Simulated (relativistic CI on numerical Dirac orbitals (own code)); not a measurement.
Mc32+: what numerical and physical settings do to a radial Dirac CI calculation

Reference input:

```
atom Mc  Z=115  charge=32  electrons=83
nucleus A=290  rms_radius_fm=6.1036
hamiltonian dirac-coulomb  breit=on  qed=on  c_scale=1
orbitals kli  potential=per-configuration
slater_scale 1
correlation none
mixing on
grid step=0.0125 r_max=7.9
scf mixing=0.4 start=green max_iterations=150 tolerance=2e-08 node_fill=0.05
configurations
  [Xe] 4f14 5d10 5f3 6s2
  [Xe] 4f14 5d10 5f5
end
```

Computed lowest total energy -50359.65140 Ha, first excitation 61865.4 cm⁻¹, 24 SCF steps. Runs with settings changed; * marks those that are bad on purpose:

```tsv
Changed	Outcome	Lowest level	ΔE (Ha)	First excitation (cm⁻¹)	SCF steps	Message
start potential bare, QED terms off	converged	5f5 4G°_5/2	-62.6	61605.3	28	
SCF mixing 0.2	converged	5f5 4G°_5/2	5.82e-10	61865.4	31	
SCF mixing 0.05	converged	5f5 4G°_5/2	1.78e-09	61865.4	31	
SCF tolerance 0.3 *	converged	5f5 4G°_5/2	0.00248	61691.3	9	
Slater scale -1 *	converged	5f5 2F°_5/2	0.173	2495.3	24
```
